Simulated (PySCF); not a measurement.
**Working out the ionisation energy of At²⁺**

At²⁺ [Xe] 4f14 5d10 6s2 6p3 (4S) → At³⁺ [Xe] 4f14 5d10 6s2 6p2 (3P). All numbers are calculated (PySCF 2.14, scalar relativity through the core potential, in aug-cc-pVQZ-PP with ECP60MDF (7s7p5d3f2g, 92 functions)). Frozen: 5s2 5p6 5d10. Energies in hartree (1 hartree = 27.21139 eV):

```csv
part,At²⁺ (lower),At³⁺ (upper)
UHF,-260.420016,-259.382538
CCSD correlation,-0.068429,-0.053330
(T),-0.001660,-0.000874
```

**Question.** What does Hartree-Fock give?

**Answer.** (-259.382538) − (-260.420016) = 1.037478 hartree = 28.231 eV.

**Question.** What do CCSD and CCSD(T) give?

**Answer.** The CCSD correlation energies differ by 0.015099 hartree = 0.411 eV and the triples by 0.000786 hartree = 0.021 eV, so CCSD gives 28.642 eV and CCSD(T) 28.663 eV.

Reference: 26.58 ± 0.05 eV (semi-empirical (NIST evaluation); NIST Atomic Spectra Database, ionization energies), between the lowest levels; spin-orbit coupling is absent from the calculation.

What remains against the reference includes basis incompleteness, the frozen core and higher excitations.
